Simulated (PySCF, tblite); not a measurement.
Isomers of C5H10O4Si. Method: GFN2-xTB as coded in tblite; computed harmonic values from a numerical Hessian at the method's own geometry, unscaled. Against measured fundamentals such values can be off by several per cent, at times by over 20. Modes of hydrogen on silicon can be 10 to 20 % off. One conformer each.

Electronic energies: PBE0/pcSseg-1 single points on the GFN2-xTB geometries (PySCF, gas phase).

```csv
SMILES,"electronic energy, lowest = 0 (kcal/mol)"
CC(C)OC(=O)C(=O)O[SiH3],52.0
COC(=O)O[C@@H]([SiH3])CC=O,89.1
CC(=O)O[SiH]1OCCCO1,0.0
CCCOC(=O)C(=O)O[SiH3],55.6
CC[C@]1(OC=O)CO[SiH2]O1,37.7
```

Q: How do GFN2-xTB zero-point energies change the relative energies?

A: 
```csv
SMILES,ZPE (kcal/mol),of it from modes above 1550 cm⁻¹,electronic (kcal/mol),"with ZPE, lowest = 0 (kcal/mol)",lowest mode (cm⁻¹),rings
CC(=O)O[SiH]1OCCCO1,95.4,44.3,0.0,0.0,22,1
CC[C@]1(OC=O)CO[SiH2]O1,93.5,43.4,37.7,35.8,70,1
CC(C)OC(=O)C(=O)O[SiH3],90.1,45.4,52.0,46.6,16i,0
CCCOC(=O)C(=O)O[SiH3],90.5,45.1,55.6,50.7,9i,0
COC(=O)O[C@@H]([SiH3])CC=O,89.5,44.4,89.1,83.1,9,0
```

The zero-point energies span 5.9 kcal/mol, from `COC(=O)O[C@@H]([SiH3])CC=O` to `CC(=O)O[SiH]1OCCCO1`. Slightly imaginary modes are left out of the zero-point energy: `CC(C)OC(=O)C(=O)O[SiH3]` 16.4i cm⁻¹ and `CCCOC(=O)C(=O)O[SiH3]` 8.8i cm⁻¹. The order is unchanged.

Q: And how do the electronic energies of GFN2-xTB itself compare?

A: `CC(=O)O[SiH]1OCCCO1` 0.0; `CC[C@]1(OC=O)CO[SiH2]O1` 31.2; `CC(C)OC(=O)C(=O)O[SiH3]` 63.2; `CCCOC(=O)C(=O)O[SiH3]` 66.0; `COC(=O)O[C@@H]([SiH3])CC=O` 103.3 kcal/mol, lowest = 0. Against the energies above, taken from the same isomer `CC(=O)O[SiH]1OCCCO1`, the largest difference is 14.2 kcal/mol.

Wall times with 20 atoms in the input, where recorded: PBE0/pcSseg-1 NMR shielding in PySCF (5 runs), 38 s to 2.1 min each. They ran on one thread of various Arm Neoverse and Intel Xeon processors (where recorded). Some hosts were shared with other jobs.
